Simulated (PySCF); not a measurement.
AsGa (SMILES [Ga]=[As]), triplet, geometry from GFN2-xTB (such geometries of metal compounds can be far from the true shape); HF/6-31G, TDA (PySCF).

This input is right and runs as meant.

Here is a job for PySCF.
```python
from pyscf import gto, scf, tdscf

mol = gto.Mole()
mol.atom = '''
    Ga   -0.000000   -0.000000   -1.214545
    As    0.000000    0.000000    1.140936
'''
mol.basis = '6-31g'
mol.charge = 0
mol.spin = 2
mol.verbose = 4
mol.build()

mf = scf.UHF(mol)
mf.kernel()
td = mf.TDA()
td.nstates = 5
td.kernel()
td.analyze()
```

It converges to -4156.75206 Eh, on a ³Π-type (σ¹π³) UHF solution rather than the molecule's ³Σ⁻ ground state.

Edit:
```diff
 mf = scf.UHF(mol)
+mf.max_cycle = 2
 mf.kernel()
```

Task: What happens when this is run?

Result: The response ran on an unconverged SCF. The run doesn't converge: `WARN: Ground state SCF is not converged`.

Edit:
```diff
 td.nstates = 5
+td.max_cycle = 1
 td.kernel()
```

Task: What happens when this is run?

Result: td.max_cycle is too small. The run doesn't converge: `TD-SCF states [0, 1, 2, 3, 4] not converged.`.

Edit:
```diff
 td.nstates = 5
+td.analyze()
 td.kernel()
-td.analyze()
```

Task: Predict the outcome of the edited job.

Result: td.analyze() was called ahead of td.kernel(). The run stops with an error: `TypeError: unsupported operand type(s) for *: 'NoneType' and 'float'`.
